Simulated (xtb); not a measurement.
Relaxation of SnHF (start shape: bent 120). Method: GFN2-xTB in xtb 6.7.1.

```bash
xtb start.xyz --gfn 2 --chrg 0 --uhf 0 --ohess vtight --cycles 600 --iterations 500
```

```xyz
3

Sn    -0.199471    -0.356890    -0.488437
H     -0.007778     1.342644    -0.911389
F      0.207249    -0.985755     1.399826
```

Output:

```
   -------------------------------------------------
          |                Calculation Setup                |
           -------------------------------------------------

          program call               : xtb start.xyz --gfn 2 --chrg 0 --uhf 0 --ohess vtight --cycles 600 --iterations 500
          coordinate file            : start.xyz


           -------------------------------------------------
          |                 G F N 2 - x T B                 |
           -------------------------------------------------

        Reference                      10.1021/acs.jctc.8b01176
      * Hamiltonian:
        H0-scaling (s, p, d)           1.850000    2.230000    2.230000
        zeta-weighting                 0.500000
      * Dispersion:
        s8                             2.700000
        a1                             0.520000
        a2                             5.000000
        s9                             5.000000
      * Repulsion:
        kExp                           1.500000    1.000000
        rExp                           1.000000
      * Coulomb:
        alpha                          2.000000
        third order                    shell-resolved
        anisotropic                    true
        a3                             3.000000
        a5                             4.000000
        cn-shift                       1.200000
        cn-exp                         4.000000
        max-rad                        5.000000


          ...................................................
          :                      SETUP                      :
          :.................................................:
          :  # basis functions                  15          :
          :  # atomic orbitals                  14          :
          :  # shells                            6          :
          :  # electrons                        12          :
          :  max. iterations                   500          :
          :  Hamiltonian                  GFN2-xTB          :
          :  restarted?                      false          :
          :  GBSA solvation                  false          :
          :  PC potential                    false          :
          :  electronic temp.          300.0000000     K    :
          :  accuracy                    1.0000000          :
          :  -> integral cutoff          0.2500000E+02      :
          :  -> integral neglect         0.1000000E-07      :
          :  -> SCF convergence          0.1000000E-05 Eh   :
          :  -> wf. convergence          0.1000000E-03 e    :
          :  Broyden damping             0.4000000          :
          :  net charge                          0          :
          :  unpaired electrons                  0          :
          ...................................................

 iter      E             dE          RMSdq      gap      omega  full diag
   1     -7.2693671 -0.726937E+01  0.401E+01    2.22       0.0  T
   2     -7.3418886 -0.725215E-01  0.163E+01    3.70       1.0  T
   3     -7.3832354 -0.413468E-01  0.176E+01    2.86       1.0  T
   4     -7.3902338 -0.699834E-02  0.496E+00    3.20       1.0  T
   5     -7.3961341 -0.590034E-02  0.141E+00    3.31       1.0  T
   6     -7.3962413 -0.107208E-03  0.743E-01    3.34       1.0  T
   7     -7.3962620 -0.206442E-04  0.144E-01    3.35       1.0  T
   8     -7.3962666 -0.463472E-05  0.324E-02    3.36       1.8  T
   9     -7.3962670 -0.390049E-06  0.596E-03    3.36       9.7  T
  10     -7.3962670 -0.280450E-07  0.209E-04    3.36     276.0  T
  11     -7.3962670  0.578115E-11  0.313E-04    3.36     184.5  T

   *** convergence criteria satisfied after 11 iterations ***

         #    Occupation            Energy/Eh            Energy/eV
      -------------------------------------------------------------
         1        2.0000           -0.8665576             -23.5802
         2        2.0000           -0.7403666             -20.1464
         3        2.0000           -0.4686686             -12.7531
         4        2.0000           -0.4643746             -12.6363
         5        2.0000           -0.4641206             -12.6294
         6        2.0000           -0.3978548             -10.8262 (HOMO)
         7                         -0.2744374              -7.4678 (LUMO)
         8                         -0.2188203              -5.9544
         9                         -0.2008023              -5.4641
        10                         -0.1801285              -4.9015
        11                         -0.1600787              -4.3560
       ...                                ...                  ...
        14                          0.4010366              10.9128
      -------------------------------------------------------------
                  HL-Gap            0.1234174 Eh            3.3584 eV
             Fermi-level           -0.3361461 Eh           -9.1470 eV


[...]
step length          :   0.00500
SCC accuracy         :   0.30000
Hessian scale factor :   1.00000
frozen atoms in %    :   0.00000    0
RMS gradient         :   0.00001

writing file <hessian>.

 projected vibrational frequencies (cm⁻¹)
eigval :       -0.00    -0.00    -0.00    -0.00     0.00     0.00
eigval :      337.41   422.78  1148.81
           -------------------------------------------------
          |                Property Printout                |
           -------------------------------------------------

    * Orbital Energies and Occupations

         #    Occupation            Energy/Eh            Energy/eV
      -------------------------------------------------------------
         1        2.0000           -0.8730087             -23.7558
         2        2.0000           -0.7421263             -20.1943
         3        2.0000           -0.4655893             -12.6693
         4        2.0000           -0.4640677             -12.6279
         5        2.0000           -0.4627503             -12.5921
         6        2.0000           -0.3989858             -10.8570 (HOMO)
         7                         -0.2794122              -7.6032 (LUMO)
         8                         -0.2339039              -6.3648
         9                         -0.2099880              -5.7141
        10                         -0.1877800              -5.1098
        11                         -0.1597994              -4.3484
        12                         -0.1544298              -4.2022
        13                          0.0328330               0.8934
        14                          0.3199979               8.7076
      -------------------------------------------------------------
                  HL-Gap            0.1195735 Eh            3.2538 eV
             Fermi-level           -0.3391990 Eh           -9.2301 eV

     #   Z          covCN         q      C6AA      α(0)
     1  50 Sn       1.489     0.504   445.843    45.586
     2   1 H        0.791    -0.174     9.243     4.780
     3   9 F        0.698    -0.329    12.676     4.204

 Mol. C6AA /au·bohr⁶  :        743.990957
 Mol. C8AA /au·bohr⁸  :      67510.810511
 Mol. α(0) /au        :         54.570188


Wiberg/Mayer (AO) data.
largest (>0.10) Wiberg bond orders for each atom

 ---------------------------------------------------------------------------
     #   Z sym  total        # sym  WBO       # sym  WBO       # sym  WBO
 ---------------------------------------------------------------------------
     1  50 Sn   2.135 --     3 F    1.176     2 H    0.959
     2   1 H    0.970 --     1 Sn   0.959
     3   9 F    1.187 --     1 Sn   1.176
 ---------------------------------------------------------------------------

Topologies differ in total number of bonds
Writing topology from bond orders to xtbtopo.mol
Molecule has the following symmetry elements: (sigma)
It seems to be the Cs point group

molecular dipole:
                 x           y           z       tot (Debye)
 q only:       -0.411      -0.458      -1.189
   full:       -0.707      -1.270      -1.728       5.738
molecular quadrupole (traceless):
                xx          xy          yy          xz          yz          zz
 q only:        1.634       0.660      -0.494      -0.061       3.725      -1.140
  q+dip:        0.468       1.870       1.024       0.707       6.062      -1.492
   full:        4.491       0.765      -1.731      -0.765       6.914      -2.760

           -------------------------------------------------
          |                Geometry Summary                 |
           -------------------------------------------------

      molecular mass/u    :      138.7164565
   center of mass at/Å    :       -0.1987993      -0.5630783      -0.3503541
  moments of inertia/u·Å² :        0.3569424E+01   0.6884511E+02   0.7241453E+02
rotational constants/cm⁻¹ :        0.4722788E+01   0.2448632E+00   0.2327935E+00

           -------------------------------------------------
          |               Frequency Printout                |
           -------------------------------------------------
 projected vibrational frequencies (cm⁻¹)
eigval :       -0.00    -0.00    -0.00    -0.00     0.00     0.00
eigval :      337.41   422.78  1148.81
 reduced masses (amu)
   1: 76.46   2: 25.33   3:110.90   4: 45.46   5: 96.36   6: 23.32   7:  7.05   8: 28.96
   9:  2.31
 IR intensities (km·mol⁻¹)
   1: 22.50   2:138.38   3:  9.06   4:  9.68   5: 13.88   6: 18.84   7: 76.53   8:236.08
   9:******
 Raman intensities (Ä⁴*amu⁻¹)
   1:  0.00   2:  0.00   3:  0.00   4:  0.00   5:  0.00   6:  0.00   7:  0.00   8:  0.00
   9:  0.00
 output can be read by thermo (or use thermo option).
 writing <g98.out> molden fake output.
 recommended (thermochemical) frequency scaling factor: 1.0
           -------------------------------------------------
          |             Thermodynamic Functions             |
           -------------------------------------------------

cs  symmetry found (for desy threshold:  0.10E+00) used in thermo

          ...................................................
          :                      SETUP                      :
          :.................................................:
          :  # frequencies                           3      :
          :  # imaginary freq.                       0      :
          :  linear?                             false      :
          :  only rotor calc.                    false      :
          :  symmetry                               cs      :
          :  rotational number                       1      :
          :  scaling factor                  1.0000000      :
          :  rotor cutoff                   50.0000000 cm⁻¹ :
          :  imag. cutoff                  -20.0000000 cm⁻¹ :
          :.................................................:

    mode    ω/cm⁻¹     T·S(HO)/kcal·mol⁻¹    T·S(FR)/kcal·mol⁻¹   T·S(vib)
   ------------------------------------------------------------------------
   ------------------------------------------------------------------------

   temp. (K)  partition function   enthalpy   heat capacity  entropy
                                   cal/mol     cal/K/mol   cal/K/mol   J/K/mol
 298.15  VIB   1.44                  429.130      3.262      2.158
         ROT  0.102E+05              888.752      2.981     21.322
         INT  0.146E+05             1317.883      6.243     23.480
         TR   0.158E+28             1481.254      4.968     40.675
         TOT                        2799.1367    11.2110    64.1551   268.4251

       T/K    H(0)-H(T)+PV         H(T)/Eh          T*S/Eh         G(T)/Eh
   ------------------------------------------------------------------------
    298.15    0.446071E-02    0.880971E-02    0.304822E-01   -0.216725E-01
   ------------------------------------------------------------------------

         :::::::::::::::::::::::::::::::::::::::::::::::::::::
         ::                  THERMODYNAMIC                  ::
         :::::::::::::::::::::::::::::::::::::::::::::::::::::
         :: total free energy          -7.426076445678 Eh   ::
         ::.................................................::
         :: total energy               -7.404403982695 Eh   ::
         :: zero point energy           0.004349003992 Eh   ::
         :: G(RRHO) w/o ZPVE           -0.026021466975 Eh   ::
         :: G(RRHO) contrib.           -0.021672462982 Eh   ::
         :::::::::::::::::::::::::::::::::::::::::::::::::::::

optimized geometry written to: xtbopt.xyz


           -------------------------------------------------
          | TOTAL ENERGY               -7.404403982695 Eh   |
          | TOTAL ENTHALPY             -7.395594270367 Eh   |
          | TOTAL FREE ENERGY          -7.426076445678 Eh   |
          | GRADIENT NORM               0.000013059120 Eh/α |
          | HOMO-LUMO GAP               3.253761853001 eV   |
           -------------------------------------------------
```

Outcome: the intended bonds are there, in a shape that is bent, 98°; minimum. Bonds are judged by distance (1.2 times the sum of covalent radii, 1.32 for bridging hydrogen, 1.5 where pieces are held stiffly; atoms across a flat four-ring of two O, N, S or halogen bridges, and doubly bridged s-block atoms, are not joined).
